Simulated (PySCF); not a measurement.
Choosing a molecule for a target property.

Each SMILES stands for a single optimised conformer of the isolated species, non-relativistic unless stated. Electronic properties by PySCF.

The conformers computed, where there is a choice (atom-mapped SMILES and torsion angles):
- `[CH:1]#[C:2][C@@H:3]([Cl:4])[CH:5]=[C:6]=[CH:7][SiH2:8][CH:9]=[CH2:10]`: C2–C3–C5–C6 133°, C6–C7–Si8–C9 -66°, C7–Si8–C9–C10 77°
- `[CH:1]#[C:2][SiH2:3][N:4]([CH3:5])[CH2:6][CH2:7][CH:8]=[CH2:9]`: C2–Si3–N4–C5 77°, Si3–N4–C6–C7 82°, N4–C6–C7–C8 -174°, C6–C7–C8–C9 -117°
- `[CH3:1][CH2:2][c:3]1[cH:4][c:5]([CH3:6])[n:7]([SiH3:8])[cH:9]1`: C1–C2–C3–C4 -75°
- `[CH:1]#[C:2]/[CH:3]=[C:4](\[C:5]#[CH:6])[CH2:7][SiH2:8][CH2:9][Cl:10]`: C3–C4–C7–Si8 -101°, C4–C7–Si8–C9 52°, C7–Si8–C9–Cl10 62°
- `[CH3:1][C:2]([SiH3:3])([SiH3:4])[O:5][C:6]([F:7])([F:8])[F:9]`: C1–C2–O5–C6 85°, C2–O5–C6–F7 -50°
- `[O:1]=[CH:2][C@@:3]1([SiH3:4])[CH2:5][C@H:6]1[NH:7][SiH3:8]`: O1–C2–C3–Si4 7°, C5–C6–N7–Si8 167°
- `[CH3:1][NH:2][C:3](=[O:4])[SiH2:5]/[CH:6]=[CH:7]/[SiH3:8]`: C1–N2–C3–O4 0°, N2–C3–Si5–C6 -122°, C3–Si5–C6–C7 -21°

Question: Wanted: dipole moment between 1.8 D and 2.4 D (PBE0/pcSseg-1) and HOMO energy above -6.7 eV (PBE0/pcSseg-1), at GFN2-xTB geometries. Which candidate meets both?
A. `C(CC=C)N(C)[SiH2]C#C`
B. `CC([SiH3])([SiH3])OC(F)(F)F`
C. `C#C/C=C(\C#C)C[SiH2]CCl`
D. `C([C@@H](Cl)C=C=C[SiH2]C=C)#C`
E. `CNC(=O)[SiH2]/C=C/[SiH3]`
F. `O=C[C@@]1([SiH3])C[C@H]1N[SiH3]`
G. `Cc1n(cc(c1)CC)[SiH3]`

Answer: C. Computed values:
```
                        species  dipole moment  HOMO energy
           C(CC=C)N(C)[SiH2]C#C         0.78 D     -6.43 eV
           Cc1n(cc(c1)CC)[SiH3]         1.38 D     -5.78 eV
  C([C@@H](Cl)C=C=C[SiH2]C=C)#C         1.67 D     -7.45 eV
        C#C/C=C(\C#C)C[SiH2]CCl         1.95 D     -6.65 eV
    CC([SiH3])([SiH3])OC(F)(F)F         2.80 D     -8.57 eV
O=C[C@@]1([SiH3])C[C@H]1N[SiH3]         2.99 D     -6.76 eV
       CNC(=O)[SiH2]/C=C/[SiH3]         3.39 D     -6.92 eV
```

Question: Wanted: HOMO–LUMO gap below 6 eV (PBE0/pcSseg-1) and smallest rotational constant above 0.6 GHz (GFN2-xTB), at GFN2-xTB geometries. Which candidate meets both?
A. `CC([SiH3])([SiH3])OC(F)(F)F`
B. `C#C/C=C(\C#C)C[SiH2]CCl`
C. `N([C@@H]1C[C@@]1(C=O)[SiH3])[SiH3]`
D. `C#C[C@@H](Cl)C=C=C[SiH2]C=C`
E. `CCC1=CN([SiH3])C(C)=C1`

Answer: C. Computed values:
```csv
species,HOMO–LUMO gap,smallest rotational constant
C#C/C=C(\C#C)C[SiH2]CCl,5.05 eV,0.485 GHz
N([C@@H]1C[C@@]1(C=O)[SiH3])[SiH3],5.91 eV,0.811 GHz
CCC1=CN([SiH3])C(C)=C1,6.21 eV,0.671 GHz
C#C[C@@H](Cl)C=C=C[SiH2]C=C,6.38 eV,0.402 GHz
CC([SiH3])([SiH3])OC(F)(F)F,8.68 eV,0.758 GHz
```

Time and hardware: 7 timed runs behind this (PBE0/pcSseg-1 NMR shielding; inputs of 18 to 22 atoms) needed 33 s to 1.9 min of wall time each (median 61 s), on one thread of various Arm Neoverse and Intel Xeon processors. The hosts were shared with other jobs, which can slow a run.
